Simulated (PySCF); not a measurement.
## 19F chemical shifts

[PySCF 2.14: geometry: GFN2-xTB; NMR shieldings at PBE0/pcSseg-1/GIAO; averaged over atoms made equivalent by symmetry, fast rotation or ring inversion; one computed conformer; no solvent; non-relativistic Hamiltonian]

Shieldings were converted by a linear fit to measured shifts: 19F: δ = 146.13 − 0.903σ +14.6 on sp3 carbon (rms 6.0 ppm, 223 shifts, 7.0 ppm with the 5 outliers that the fit left out vs CFCl3, solution or neat liquid). A few per cent of atoms miss by over 2 rms, more outside the fitted compound classes.

(1) Give the 19F shifts of `CC[C@@H]1[C@@H]2N[SiH2][C@@]1(F)[C@@H]2F`, `C[C@@H](Cl)[C@H](C(=O)O)C(F)F`.

(2) Match the shifts -109.4, -119.3, -164.0, -194.3 ppm to `C/C=N/C=C(/F)CC`, `F[C@@H]1CC[C@H]1N1CC1`, `CC[C@@H](F)[C@H](C)C#N`, `CC(C)=C[SiH2]/C(F)=C/Cl`.

Results:

(1) 
```tsv
compound	environment	δ (ppm)
[CH3:1][CH2:2][C@@H:3]1[C@@H:4]2[NH:5][SiH2:6][C@@:7]1([F:8])[C@@H:9]2[F:10]	F8: fluorine on an sp3 carbon	-187.6
[CH3:1][CH2:2][C@@H:3]1[C@@H:4]2[NH:5][SiH2:6][C@@:7]1([F:8])[C@@H:9]2[F:10]	F10: fluorine on an sp3 carbon	-208.8
[CH3:1][C@@H:2]([Cl:3])[C@H:4]([C:5](=[O:6])[OH:7])[CH:8]([F:9])[F:10]	F9: fluorine of a CF2 group	-126.1
[CH3:1][C@@H:2]([Cl:3])[C@H:4]([C:5](=[O:6])[OH:7])[CH:8]([F:9])[F:10]	F10: fluorine of a CF2 group	-133.5
```

(2) -109.4: CC(C)=C[SiH2]/C(F)=C/Cl (vinylic fluorine); -119.3: C/C=N/C=C(/F)CC (vinylic fluorine); -164.0: F[C@@H]1CC[C@H]1N1CC1 (fluorine on an sp3 carbon); -194.3: CC[C@@H](F)[C@H](C)C#N (fluorine on an sp3 carbon).

Timing: 6 timed runs behind this (PBE0/pcSseg-1 NMR shielding; inputs of 17 to 21 atoms) took 25 to 64 s of wall time each (median 44 s), on one thread of Arm Neoverse V1 or Arm Neoverse V2 (where recorded). Some hosts were shared, so the times are rough.
